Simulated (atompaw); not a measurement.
# Building the PAW (atompaw) potential for neodymium (PBE, scalar-relativistic).

atompaw 4.2.0.5 was run on this input:

```
Nd 60
GGA-PBE scalarrelativistic loggrid 2001 logderivrange -5 5 251
6 6 5 4 0 0
6 0 1
6 1 1
5 2 0
4 3 4
0 0 0
c
c
c
c
v
v
c
c
c
v
v
c
c
v
v
3
2.90 2.75 2.50 2.60
n
n
y
1.1
n
y
0.4
n
custom polynom vanderbiltortho besselshape
4 0 troulliermartins
1.95
2.85
2.15
2.90
2.90
2.90
0.75
0.75
PWSCFOUT
UPFDX 0.0125d0 UPFXMIN -7.d0 UPFZMESH 60.d0
END
```

Command:

```bash
atompaw < Nd.input > Nd.log
```

Output (summary file):

```
Completed calculations for Nd (AE)

 Exchange-correlation type: GGA, Perdew-Burke-Ernzerhof

 Radial integration grid is logarithmic
 r0 =   1.1230283E-04 h =   6.7381698E-03   n =      2001 rmax =   8.0000000E+01

 Scalar relativistic calculation

 AEatom converged in  44 iterations
   nz     =  60.00
   delta  =       4.917547323012E-15

 All Electron Orbital energies:
  n  l      occupancy      energy
  1  0      2.0000000E+00 -3.1902065E+03
  2  0      2.0000000E+00 -5.1606472E+02
  3  0      2.0000000E+00 -1.1202864E+02
  4  0      2.0000000E+00 -2.2347356E+01
  5  0      2.0000000E+00 -3.0646335E+00
  6  0      1.0000000E+00 -3.0611746E-01
  2  1      6.0000000E+00 -4.6131626E+02
  3  1      6.0000000E+00 -9.4765171E+01
  4  1      6.0000000E+00 -1.6694562E+01
  5  1      6.0000000E+00 -1.7131221E+00
  6  1      1.0000000E+00 -1.3083044E-01
  3  2      1.0000000E+01 -7.0826479E+01
  4  2      1.0000000E+01 -8.6618513E+00
  5  2      0.0000000E+00 -2.0817393E-01
  4  3      4.0000000E+00 -2.1559390E-01

 Total energy
   Total                    :   -19247.79764041354429

 ---
 Completed calculations for Nd (SC)

 Exchange-correlation type: GGA, Perdew-Burke-Ernzerhof

 Radial integration grid is logarithmic
 r0 =   1.1230283E-04 h =   6.7381698E-03   n =      2001 rmax =   8.0000000E+01

 Scalar relativistic calculation

 SCatom converged in   4 iterations
   nz     =  60.00
   delta  =       1.016931694097E-14

 Valence Electron Orbital energies:
  n  l      occupancy      energy
   5  0      2.0000000E+00 -3.0646335E+00
   6  0      1.0000000E+00 -3.0611745E-01
   5  1      6.0000000E+00 -1.7131221E+00
   6  1      1.0000000E+00 -1.3083044E-01
   5  2      0.0000000E+00 -2.0817393E-01
   4  3      4.0000000E+00 -2.1559390E-01

 Total energy
   Total                    :   -19247.79764040728332
   Valence                  :     -536.78463552264520

 PAW parameters:
       lmax =            3
         rc =    2.9060938755310315
        irc =         1509
   rc_shape =    2.7535813409735836
    rc_vloc =    2.5056895315827905
    rc_core =    2.6090723931438538
   Vloc: Norm-conserving Troullier-Martins with l= 4;e=   0.0000E+00
   Projector type: polynomial pseudization + Vanderbilt ortho.
   Bessel compensation charge shape zeroed at   2.7536E+00

 Number of basis functions     8
 No.   n  nodes  l      Energy         Cp coeff         Occ
  1    5    4    0   -0.3064634E+01  0.8649473E+00  0.2000000E+01
  2    6    5    0   -0.3061175E+00  0.1584506E+02  0.1000000E+01
  3    5    3    1   -0.1713122E+01  0.1644570E+01  0.6000000E+01
  4    6    4    1   -0.1308304E+00  0.7587902E+02  0.1000000E+01
  5    5    2    2   -0.2081739E+00  0.1828793E+02  0.0000000E+00
  6  999    3    2    0.1100000E+01  0.5997652E+00  0.0000000E+00
  7    4    0    3   -0.2155939E+00 -0.2110862E+03  0.4000000E+01
  8  999    1    3    0.4000000E+00 -0.2891652E+03  0.0000000E+00

 Eigenvalues of overlap operator (in the basis of projectors):
    1        2.32914616E-01
    2        4.56117704E-01
    3        6.86132000E-01
    4        1.18749727E+00
    5        4.38005112E+01
    6        1.10187122E+02
    7        1.31353835E+03
    8        6.43097084E+04

 Orbital leakage outside PAW augmentation regions
   orb  is_core?  %out_of_sphere
   1 0    T           0.00
   2 0    T           0.00
   3 0    T           0.00
   4 0    T           0.00
   5 0    F           1.00
   6 0    F          85.12
   2 1    T          -0.00
   3 1    T          -0.00
   4 1    T           0.00
   5 1    F           4.42
   6 1    F          95.64
   3 2    T           0.00
   4 2    T           0.00
   5 2    F          47.49
   4 3    F           2.87

 Summary of PAW energies
   Total valence energy     :   -536.78463358854765
   Smooth energy            :     59.43648136513372
   One center               :   -596.22111495368142
   Smooth kinetic           :     93.55070814186487
   Vloc energy              :    -22.88752582184204
   Smooth exch-corr         :    -15.75974612777844
   One-center xc            :   -428.42340764774792
```

The run took about 21 s on one core of a shared server CPU.
